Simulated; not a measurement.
(1) Predict a relaxed structure of AlH2(NCS) (CH2AlNS), charge 0, singlet, at r2SCAN-D4/def2-TZVP.

## Answers

(1) 
```xyz
6

Al   -0.682   -0.142   -1.111
H    -1.442    1.127   -1.648
H    -0.675   -1.563   -1.786
N     0.258    0.049    0.388
C     0.869    0.179    1.409
S     1.671    0.350    2.747
```
Point group C2v (tolerance 0.1 Å). This is one stationary point.

Run time: the r2SCAN-D4/def2-TZVP relaxation behind this (6 atoms in its input) took 6.5 s (wall time) on 4 threads of Arm Neoverse V1. The host was shared, and the program was a development build.
